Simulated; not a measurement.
Values are calculated unless marked as measured or tabulated.
Q: Isoelectronic series with 54 electrons, all held in the configuration [Xe], which need not be the ground one along the series. Code: a radial shooting solver on a logarithmic mesh with Libxc functionals. Model: Dirac Kohn-Sham, PBE, spin-unpolarised, spherical densities, finite nucleus; Fermi nuclear charge, rms radius of each element as measured or else 0.836 A^(1/3) + 0.57 fm. Total energies (hartree) and mean radii <r> (bohr):

ion,E (hartree),5p3/2,5p1/2,5s1/2
Xe,-7450.00514,2.353,2.233,1.863
Gd10+,-11247.9685,1.231,1.184,1.124
Tm15+,-13490.5102,1.027,0.9846,0.9491
W20+,-15974.8329,0.8855,0.8450,0.8224
Au25+,-18713.4323,0.7800,0.7400,0.7253
Po30+,-21721.3020,0.6977,0.6575,0.6478
Ac35+,-25017.0346,0.6313,0.5904,0.5841
Pu40+,-28622.8266,0.5765,0.5344,0.5305
Es45+,-32569.4654,0.5304,0.4866,0.4846
Rf50+,-36890.8969,0.4909,0.4451,0.4446
Mt55+,-41635.4365,0.4568,0.4085,0.4092
Fl60+,-46863.7761,0.4269,0.3757,0.3774

Estimate the row of Pr5+.

A: E (hartree) -9237.1565; 5p3/2 1.565; 5p1/2 1.506; 5s1/2 1.389.

Run times: 13 timed runs behind this took 0.16 to 0.19 s of wall time each (median 0.17 s), on one thread (processor not recorded).
